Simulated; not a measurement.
Stretching the Ge1–H2 bond in GeH2 (SMILES [GeH2]) (multiplicity 1 held, fragments rigid). Energies count from the point at 1.599 Å.
Geometry at that point (charge 0, multiplicity 1):
```xyz
3

Ge     0.00662    -0.00051     0.06581
H     -0.12324    -1.12903    -1.06003
H     -0.08864     1.14542    -1.04582
```

Restricted levels (R-, RO-) in cc, def2 and unpolarised 6-31G sets keep to the state of the molecule at rest. U- levels take the lowest unrestricted solution at each point, which mixes spins at long bonds. Active spaces are followed from a long bond inwards. Levels need not reach the same state.

Frozen-core correlation. Filled d and f shells under p-block atoms count as core.

The values were computed with an electronic-structure code (Gaussian orbitals). Values without a source in brackets are computed.

| level | energy at R = 5.118 Å (eV) |
|---|---|
| R-HF/cc-pVTZ | 6.123 |
| U-r2SCAN/cc-pVTZ | 3.102 |
| U-B3LYP/cc-pVTZ | 3.158 |
| R-SCS-MP2/cc-pVTZ | [?] |
| U-SCS-MP2/cc-pVTZ | 2.946 |
| R-CCSDT/cc-pVTZ | 3.144 |
| SC-NEVPT2 on CASSCF(2,2)/cc-pVTZ | 2.952 |
| FIC-MRCISD on CASSCF(2,2)/cc-pVTZ | 3.096 |
| FIC-MRCISD+Q on CASSCF(2,2)/cc-pVTZ | 3.128 |

### Question
What belongs in the gaps?

### Answer

- R-SCS-MP2/cc-pVTZ, energy at R = 5.118 Å (eV): 4.179

Doubts at one or more of the structures used: a restricted determinant that unrestricted orbitals would lower (R-HF/cc-pVTZ, R-SCS-MP2/cc-pVTZ, R-CCSDT/cc-pVTZ); a spin-contaminated determinant (U-r2SCAN/cc-pVTZ, U-B3LYP/cc-pVTZ, U-SCS-MP2/cc-pVTZ); other coupled-cluster roots lie near (R-CCSDT/cc-pVTZ); T1 above 0.05 (R-CCSDT/cc-pVTZ).

The program is a first-principles code.
